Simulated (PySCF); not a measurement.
The vertical singlet excitations below were computed for one of the candidates. Theory: PySCF, TDDFT B3LYP/def2-SVPD, vertical, gas phase, core orbitals frozen in the response. Geometries: GFN2-xTB, one conformer each.

```csv
state,E (eV),f,"main configurations (H = HOMO, L = LUMO)"
S1,7.08,0.0066,H→L (97%)
S2,7.54,0.030,"H-1→L (69%), H-3→L (29%)"
S3,7.61,0.0009,H-2→L (98%)
S4,7.85,0.0028,H→L+1 (97%)
S5,8.07,0.081,"H-3→L (68%), H-1→L (29%)"
S6,8.18,0.0084,"H→L+2 (81%), H→L+3 (10%)"
S7,8.48,0.017,H-1→L+1 (93%)
S8,8.55,0.021,"H→L+3 (76%), H→L+5 (11%)"
```

**Question.** Which candidate is it? All have the formula C4H5ClF2O.
A. `FC(F)(Cl)[C@@H]1CCO1`
B. `C[C@]1(C(F)(F)Cl)CO1`
C. `FC(F)(Cl)C1COC1`

**Answer.** B. Its S1, at 7.08 eV, is the highest among the candidates; the nearest of the others has S1 at 6.64 eV. S1 is HOMO→LUMO (97%). Löwdin shares by element: HOMO oxygen 64%, carbon 20% or more (atoms not listed hold the other 17%); LUMO chlorine 55%, carbon 31% or more. At the same level the other candidates give, for their lowest levels:
- `FC(F)(Cl)[C@@H]1CCO1`: 6.64 eV (f 0.023); 7.17 eV (f 0.012); 7.32 eV (f 0.000); 7.67 eV (f 0.006); 7.68 eV (f 0.003); T1 6.39 eV; HOMO -7.83, LUMO -0.21 eV
- `FC(F)(Cl)C1COC1`: 6.39 eV (f 0.002); 6.78 eV (f 0.004); 7.04 eV (f 0.005); 7.45 eV (f 0.000); 7.48 eV (f 0.022); T1 6.32 eV; HOMO -7.58, LUMO -0.40 eV

Conformer computed: `[CH3:1][C@:2]1([C:3]([F:4])([F:5])[Cl:6])[CH2:7][O:8]1`: C1–C2–C3–F4 -173°.
Triplets come from the Tamm–Dancoff approximation.

Run times: 3 timed runs behind this (TDDFT B3LYP/def2-SVPD; inputs of 13 atoms) took 74 to 78 s of wall time each, on one thread of Arm Neoverse N1. The hosts were shared with other jobs.
